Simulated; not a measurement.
`FB(Cl)Cl` + ethanol → `CCOB(Cl)Cl` + H–F  (ligand exchange at a B–F bond)

Program: an electronic-structure code. Geometries: PBE0-D4/def2-TZVP. ΔE: electronic, gas phase. CCSD(T)/CBS is the MP2 limit (def2-TZVPP, def2-QZVPP) plus CCSD(T) − MP2 in def2-TZVPP, frozen cores. This one scheme is used for every species. DFT in def2-TZVPP. HSE06 is defined as in plane-wave codes. Each species was taken in one conformer, which may not be the lowest.

`FB(Cl)Cl`:

Cartesian coordinates in Å:
```
F -0.696 1.201 0.233
B -0.048 0.083 0.016
Cl 1.639 -0.015 0.426
Cl -0.895 -1.269 -0.675
```

`CCO`:

Cartesian coordinates in Å:
```
C 0.706 0.293 -0.499
C -0.489 0.191 0.423
O -1.247 -0.983 0.212
H 1.239 1.235 -0.341
H 0.391 0.244 -1.543
H 1.415 -0.521 -0.317
H -1.178 1.019 0.243
H -0.166 0.263 1.472
H -0.672 -1.740 0.350
```

`CCOB(Cl)Cl`:

Cartesian coordinates in Å:
```
C 0.811 -0.608 1.056
C -0.297 0.354 0.708
O -0.065 0.950 -0.568
B -0.513 0.474 -1.726
Cl -1.512 -0.976 -1.847
Cl -0.092 1.330 -3.197
H 0.656 -1.005 2.061
H 1.781 -0.107 1.029
H 0.832 -1.447 0.357
H -0.334 1.183 1.417
H -1.268 -0.146 0.709
```

H–F:

Z-matrix (Å, degrees):
```
F
H 1 0.920
```

Is it downhill or uphill in electronic energy at CCSD(T)/CBS, and by how much? (Estimate.)

Computed: Downhill: ΔE = -0.13 eV.

What do these levels give: r2SCANh-D4, HSE06-D4, r2SCAN0, BHLYP, SCS-MP2/def2-TZVPP, SCS-MP2/def2-QZVPP? (Estimate.)

Computed: r2SCANh-D4 -0.03, HSE06-D4 -0.06, r2SCAN0 -0.01, BHLYP 0.03, SCS-MP2/def2-TZVPP -0.09, SCS-MP2/def2-QZVPP -0.11 eV.

Largest T1 diagnostic among the species: 0.012.

In def2-TZVPP, CCSD(T) changes the Hartree–Fock value by −0.17 eV (the triples alone add −0.03 eV) and MP2 changes it by −0.23 eV. Leaving LDA and LC-ωPBE aside and taking each functional with its dispersion term where it has one, the values, not all of them listed here, spread over 0.09 eV, from revPBE-D4 to B97M-V. LDA lies −0.11 eV from PBE without D4.

Wall times of runs on species here (2 to 11 atoms): revPBE-D4/def2-TZVPP single point (4 runs), 0.15 to 11 s each on 2 to 4 threads; r2SCANh-D4/def2-TZVPP single point (4 runs), 0.45 to 76 s each on 2 to 4 threads; LC-wPBE/def2-TZVPP single point (2 runs), 0.95 to 23 s each on 2 to 4 threads; MP2/def2-QZVPP single point (2 runs), 15 to 66 s each on 2 threads, plus one NVIDIA H100 GPU for one of the runs. The processor was Arm Neoverse V1 (where recorded). Some hosts and some GPUs were shared with other jobs. The program was a development build.
